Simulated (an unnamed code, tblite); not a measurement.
Removing and adding an electron: mer-FeBr3(NCMe)3 (C₆H₉Br₃FeN₃). Charge 0, multiplicity 2. Geometry: PBE-D4/def2-SVP. The unnamed code, gas phase; energy differences of separate SCF runs; the oxidised species is a triplet (the singlet lies 1.25 eV higher at PBE0-D4/def2-TZVP); the reduced species is a singlet (the triplet lies 0.34 eV higher at PBE0-D4/def2-TZVP).

```xyz
22

Fe    0.507   -0.283   -0.616
Br    2.218    0.970    0.563
Br   -1.471   -1.389   -1.474
Br    1.954   -1.061   -2.331
N    -0.668    0.355    0.786
C    -1.367    0.744    1.634
C    -2.227    1.235    2.694
H    -1.657    1.898    3.376
H    -2.636    0.389    3.282
H    -3.076    1.808    2.269
N     0.149    1.198   -1.680
C    -0.029    2.100   -2.398
C    -0.215    3.199   -3.327
H     0.417    3.040   -4.225
H     0.077    4.161   -2.859
H    -1.274    3.262   -3.650
N     0.945   -1.806    0.354
C     1.262   -2.784    0.906
C     1.685   -4.013    1.550
H     2.423   -4.536    0.907
H     0.820   -4.688    1.710
H     2.163   -3.799    2.528
```

The xTB rows come from tblite. B3LYP takes the VWN-RPA correlation. Single mean-field runs in def2-TZVP are fitted with def2-universal-jkfit.

```json
{"level": "GFN1-xTB", "−HOMO (eV)": "–", "vertical IE (eV)": "12.28", "−LUMO (eV)": "–", "vertical EA (eV)": "6.69", "HOMO–LUMO gap (eV)": "–", "IE − EA (eV)": "5.59", "remarks": "–"}
{"level": "GFN2-xTB", "−HOMO (eV)": "–", "vertical IE (eV)": "11.96", "−LUMO (eV)": "–", "vertical EA (eV)": "7.47", "HOMO–LUMO gap (eV)": "–", "IE − EA (eV)": "4.49", "remarks": "–"}
{"level": "r2SCAN-D4/def2-TZVP", "−HOMO (eV)": "4.92", "vertical IE (eV)": "6.97", "−LUMO (eV)": "3.74", "vertical EA (eV)": "1.97", "HOMO–LUMO gap (eV)": "1.18", "IE − EA (eV)": "5.00", "remarks": "restricted singlet, untested (-1 singlet)"}
{"level": "B3LYP-D4/def2-TZVP", "−HOMO (eV)": "5.66", "vertical IE (eV)": "–", "−LUMO (eV)": "2.78", "vertical EA (eV)": "2.11", "HOMO–LUMO gap (eV)": "2.87", "IE − EA (eV)": "–", "remarks": "restricted singlet, untested (-1 singlet)"}
```

Estimate the rows for PBE-D4/def2-TZVP, r2SCANh-D4/def2-TZVP, PBE0-D4/def2-TZVP, CAM-B3LYP-D4/def2-TZVP.


```
                 level  −HOMO (eV)  vertical IE (eV)  −LUMO (eV)  vertical EA (eV)  HOMO–LUMO gap (eV)  IE − EA (eV)                                                                                remarks
      PBE-D4/def2-TZVP        4.55              6.80        4.08              1.97                0.47          4.83                HOMO above zero (-1 singlet), restricted singlet, untested (-1 singlet)
  r2SCANh-D4/def2-TZVP        5.47                 –        3.03              1.99                2.44             –                                              restricted singlet, untested (-1 singlet)
     PBE0-D4/def2-TZVP        5.88              7.21        2.29              2.02                3.59          5.19  restricted singlet, untested (-1 singlet), spin-contaminated (⟨S²⟩ 2.20) (+1 triplet)
CAM-B3LYP-D4/def2-TZVP        7.08                 –        1.23              2.22                5.85             –                                              restricted singlet, untested (-1 singlet)
```

   A HOMO above zero means that the electron is unbound at that level or that self-interaction error raises the level; the energy of removing that electron tells which. HOMO and LUMO are the levels of the spin that leaves or enters (xTB has no such levels and no spin-polarisation term). Other spin states of the ions may lie lower, which would lower the ionisation energy or raise the affinity. Raw xTB energy differences between charge states are shifted by several eV; the methods need an empirical correction for them. Sets without diffuse functions give affinities that are too small.

Wall time of the runs with 22 atoms in the input: PBE-D4/def2-TZVP single point in the unnamed code (3 runs), 2.3 to 5.5 s each on one NVIDIA H100 GPU, with 2 threads; B3LYP-D4/def2-TZVP single point in the unnamed code (2 runs), 2.5 to 8.5 s each on one NVIDIA H100 GPU, with 2 threads; CAM-B3LYP-D4/def2-TZVP single point in the unnamed code (2 runs), 3.4 to 9 s each on one NVIDIA H100 GPU, with 2 threads; r2SCANh-D4/def2-TZVP single point in the unnamed code (2 runs), 3.2 to 11 s each on one NVIDIA H100 GPU, with 2 threads; r2SCAN-D4/def2-TZVP single point in the unnamed code (3 runs), 2.9 to 12 s each on one NVIDIA H100 GPU, with 2 threads; PBE0-D4/def2-TZVP single point in the unnamed code (3 runs), 2.9 to 12 s each on one NVIDIA H100 GPU, with 2 threads. They ran on 2 threads of AMD EPYC 7R13, plus one NVIDIA H100 GPU. The times give a sense of scale, and aren't a controlled comparison. The hosts and some GPUs were shared, so the times are rough. The unnamed code was a development build.
